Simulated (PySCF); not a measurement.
Geometry:
| atom | x (Å) | y (Å) | z (Å) |
| --- | --- | --- | --- |
| Si1 | 0.190 | -0.071 | 0.253 |
| C2 | 0.260 | 0.129 | 2.113 |
| C3 | 0.237 | 1.572 | 2.615 |
| H4 | 1.148 | -0.406 | 2.497 |
| H5 | -0.612 | -0.422 | 2.507 |
| H6 | 0.205 | 1.620 | 3.715 |
| H7 | 1.127 | 2.134 | 2.290 |
| H8 | -0.641 | 2.106 | 2.224 |
| C9 | 1.841 | 0.111 | -0.623 |
| C10 | 2.509 | 1.474 | -0.458 |
| H11 | 1.663 | -0.107 | -1.691 |
| H12 | 2.513 | -0.693 | -0.271 |
| H13 | 3.438 | 1.553 | -1.044 |
| H14 | 1.842 | 2.289 | -0.782 |
| H15 | 2.771 | 1.674 | 0.593 |
| O16 | -0.884 | 1.077 | -0.285 |
| C17 | -1.332 | 1.193 | -1.614 |
| C18 | -2.455 | 2.201 | -1.680 |
| H19 | -0.500 | 1.513 | -2.272 |
| H20 | -1.676 | 0.211 | -1.987 |
| H21 | -2.817 | 2.316 | -2.713 |
| H22 | -3.297 | 1.878 | -1.049 |
| H23 | -2.115 | 3.182 | -1.317 |
| O24 | -0.476 | -1.545 | -0.164 |
| C25 | 0.053 | -2.814 | 0.111 |
| C26 | -0.918 | -3.876 | -0.352 |
| H27 | 1.027 | -2.949 | -0.399 |
| H28 | 0.245 | -2.931 | 1.196 |
| H29 | -0.527 | -4.885 | -0.147 |
| H30 | -1.883 | -3.762 | 0.164 |
| H31 | -1.098 | -3.784 | -1.434 |

Level of theory: GIAO KT2/pcSseg-1 shieldings, PBE0-D3(BJ)/def2-SVP geometry, in PySCF 2.14.0 with density-fitted response routines (relativity neglected, single conformer, no solvent model, averaged over atoms made equivalent by symmetry, fast rotation or ring inversion).

Chemical shifts δ = σref − σ; TMS for ¹³C (σref 183.22) and ¹H (σref 31.18) and ²⁹Si (σref 361.05); ¹⁷O (σref 330.66) vs H2O, all at this level.

```
                  atoms  nucleus  count  δ (ppm)
                 C3/C10      ¹³C      2     10.1
                    Si1     ²⁹Si      1        ?
                C18/C26      ¹³C      2     20.4
H21/H22/H23/H29/H30/H31       ¹H      6     1.23
                  C2/C9      ¹³C      2      9.3
                C17/C25      ¹³C      2        ?
          H4/H5/H11/H12       ¹H      4     0.69
        H19/H20/H27/H28       ¹H      4     3.82
                O16/O24      ¹⁷O      2     72.5
   H6/H7/H8/H13/H14/H15       ¹H      6        ?
```

Estimate the values marked ?.

Answers


- C17/C25: 60.7 ppm, carbon bonded to C, O, 2 H
- H6/H7/H8/H13/H14/H15: 1.11 ppm, hydrogen on a carbon bonded to C
- Si1: -3.1 ppm, silicon bonded to 2 C, 2 O

Shifts are as computed. Against solution values, carbons near 30 ppm lie about +2 ppm off and those near 130 ppm about -5 ppm (rms about the fit 1.2 ppm; single classes can miss by 10 ppm). Of 1328 compounds with measured shifts, 309 miss one by over three times the rms of a fit or turn the order of signals round; such compounds aren't used in these exercises. Signals without a measured value on file couldn't be tested in this way. Experimental scales use liquid or dissolved standards, which lie at an offset from isolated H2O (liquid H2O: subtract about 36 ppm).

Run time: the KT2/pcSseg-1 NMR shielding run behind this (31 atoms in its input) took 1.9 min (wall time) on 2 threads of AMD EPYC 7R43, with a peak memory of 2.1 GiB. The host was shared with other jobs, which can slow a run.
